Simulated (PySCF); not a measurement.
CH$_{3}$Si, charge +1, singlet, geometry from GFN2-xTB (a state made from the parent by changing its charge); PW6B95/pcseg-1 (PySCF).

PySCF was given this input:
```python
from pyscf import gto, scf, dft

mol = gto.Mole()
mol.atom = '''
    C    -1.13716140    0.13829915    0.00803847
    Si    0.58617086   -0.07128885   -0.00414358
    H    -1.81304633   -0.69659217    0.17657780
    H    -1.59552052    1.11113481   -0.15248302
    H     2.02514325   -0.24629361   -0.01431551
'''
mol.basis = 'pcseg-1'
mol.charge = 1
mol.verbose = 4
mol.build()

mf = dft.RKS(mol)
mf.xc = 'pw6b95'
mf.kernel()
mf.analyze()
```

What does PySCF print? Leave out banner, timings and long lists.


```
PySCF version 2.14.0

[INPUT] verbose = 4
[INPUT] num. atoms = 5
[INPUT] num. electrons = 22
[INPUT] charge = 1
[INPUT] spin (= nelec alpha-beta = 2S) = 0
[INPUT] symmetry False subgroup None
[INPUT] Mole.unit = angstrom
[INPUT] Symbol           X                Y                Z      unit          X                Y                Z       unit  Magmom
[INPUT]  1 C     -1.137161400000   0.138299150000   0.008038470000 AA   -2.148923605427   0.261347516760   0.015190506761 Bohr   0.0
[INPUT]  2 Si     0.586170860000  -0.071288850000  -0.004143580000 AA    1.107702387601  -0.134716402235  -0.007830231375 Bohr   0.0
[INPUT]  3 H     -1.813046330000  -0.696592170000   0.176577800000 AA   -3.426161014848  -1.316368421816   0.333683681678 Bohr   0.0
[INPUT]  4 H     -1.595520520000   1.111134810000  -0.152483020000 AA   -3.015096808924   2.099740478371  -0.288151146447 Bohr   0.0
[INPUT]  5 H      2.025143250000  -0.246293610000  -0.014315510000 AA    3.826966105512  -0.465427469130  -0.027052393233 Bohr   0.0

nuclear repulsion = 44.0715914368236
number of shells = 12
number of NR pGTOs = 90
number of NR cGTOs = 47
basis = pcseg-1
ecp = {}

******** <class 'pyscf.dft.rks.RKS'> ********
method = RKS
initial guess = minao
damping factor = 0
level_shift factor = 0
DIIS = <class 'pyscf.scf.diis.CDIIS'>
diis_start_cycle = 1
diis_space = 8
diis_damp = 0
SCF conv_tol = 1e-09
SCF conv_tol_grad = None
SCF max_cycles = 50
direct_scf = True
direct_scf_tol = 1e-13
XC library pyscf.dft.libxc version 7.1.2
    S. Lehtola, C. Steigemann, M. J. T. Oliveira, and M. A. L. Marques,  SoftwareX 7, 1–5 (2018)
XC functionals = pw6b95
    Y. Zhao and D. G. Truhlar,  J. Phys. Chem. A 109, 5656 (2005)
radial grids:
    Treutler-Ahlrichs [JCP 102, 346 (1995); DOI:10.1063/1.469408] (M4) radial grids

becke partition: Becke, JCP 88, 2547 (1988); DOI:10.1063/1.454033
pruning grids: <function nwchem_prune>
grids dens level: 3
symmetrized grids: False
atomic radii adjust function: <function treutler_atomic_radii_adjust>
small_rho_cutoff = 0
Set gradient conv threshold to 3.16228e-05
Initial guess from minao.
tot grids = 62728
init E= -329.553490690863
  HOMO = -0.261644433761657  LUMO = -0.126164438731709  gap/eV = 3.68660
cycle= 1 E= -329.171285040187  delta_E= 0.382  |g|= 0.465  |ddm|= 2.22
  HOMO = -0.495596278087442  LUMO = -0.414398027791931  gap/eV = 2.20952
cycle= 2 E= -328.800682494467  delta_E= 0.371  |g|= 1.09  |ddm|= 1.92
  HOMO = -0.504269796295194  LUMO = -0.370369537983937  gap/eV = 3.64361
cycle= 3 E= -329.263863910737  delta_E= -0.463  |g|= 0.0369  |ddm|= 1.29
  HOMO = -0.490185049721935  LUMO = -0.350861806884512  gap/eV = 3.79118
cycle= 4 E= -329.264234191167  delta_E= -0.00037  |g|= 0.0279  |ddm|= 0.0996
  HOMO = -0.49520912531437  LUMO = -0.353748404183259  gap/eV = 3.84934
cycle= 5 E= -329.264449922563  delta_E= -0.000216  |g|= 0.00841  |ddm|= 0.0277
  HOMO = -0.495374968411024  LUMO = -0.35322592017133  gap/eV = 3.86807
cycle= 6 E= -329.264476507294  delta_E= -2.66e-05  |g|= 0.00162  |ddm|= 0.00938
  HOMO = -0.495347387935392  LUMO = -0.353062448649979  gap/eV = 3.87177
cycle= 7 E= -329.264477459914  delta_E= -9.53e-07  |g|= 0.000174  |ddm|= 0.0021
  HOMO = -0.49534963691779  LUMO = -0.353051426444653  gap/eV = 3.87213
cycle= 8 E= -329.264477471229  delta_E= -1.13e-08  |g|= 1.13e-05  |ddm|= 0.000261
  HOMO = -0.495348604346606  LUMO = -0.353050613987595  gap/eV = 3.87213
cycle= 9 E= -329.264477471292  delta_E= -6.32e-11  |g|= 1.1e-06  |ddm|= 2.59e-05
  HOMO = -0.495348512457004  LUMO = -0.353050549465603  gap/eV = 3.87212
Extra cycle  E= -329.264477471291  delta_E= 1.14e-12  |g|= 1.34e-06  |ddm|= 2.52e-06
converged SCF energy = -329.264477471291
**** SCF Summaries ****
Total Energy =                        -329.264477471290775
Nuclear Repulsion Energy =              44.071591436823617
One-electron Energy =                 -534.796202350634417
Two-electron Energy =                  161.460133442520032
Two-electron Coulomb Energy =          188.846463704398246
DFT Exchange-Correlation Energy =      -27.386330261878204
HOMO-LUMO gap [eV] =                     3.872124800818685
**** MO energy ****
MO #1   energy= -66.7639959001932  occ= 2
MO #2   energy= -10.5606429921955  occ= 2
MO #3   energy= -5.69565531614275  occ= 2
MO #4   energy= -4.0399930510011   occ= 2
MO #5   energy= -4.03125449083376  occ= 2
MO #6   energy= -4.02752024623252  occ= 2
MO #7   energy= -0.949306315316403 occ= 2
MO #8   energy= -0.784033011041769 occ= 2
MO #9   energy= -0.67744755842094  occ= 2
MO #10  energy= -0.656530442177844 occ= 2
MO #11  energy= -0.495348512457004 occ= 2
MO #12  energy= -0.353050549465603 occ= 0
MO #13  energy= -0.294657825033121 occ= 0
MO #14  energy= -0.287398686184376 occ= 0
MO #15  energy= -0.0939797538952671 occ= 0
MO #16  energy= -0.0808077939548091 occ= 0
MO #17  energy= -0.0668872817125479 occ= 0
MO #18  energy= -0.0164588565023758 occ= 0
MO #19  energy= 0.0069129907624661 occ= 0
 ** Mulliken pop on meta-lowdin orthogonal AOs  **
 ** Mulliken pop  **
 ** Mulliken atomic charges  **
charge of    0C =     -0.39180
charge of    1Si =      0.88486
charge of    2H =      0.20756
charge of    3H =      0.20756
charge of    4H =      0.09182

WARN: System has nonzero charge 1; the dipole moment is origin-dependent.
Location of origin: [0. 0. 0.]

Dipole moment(X, Y, Z, Debye):  2.11670, -0.25743, -0.01496
```
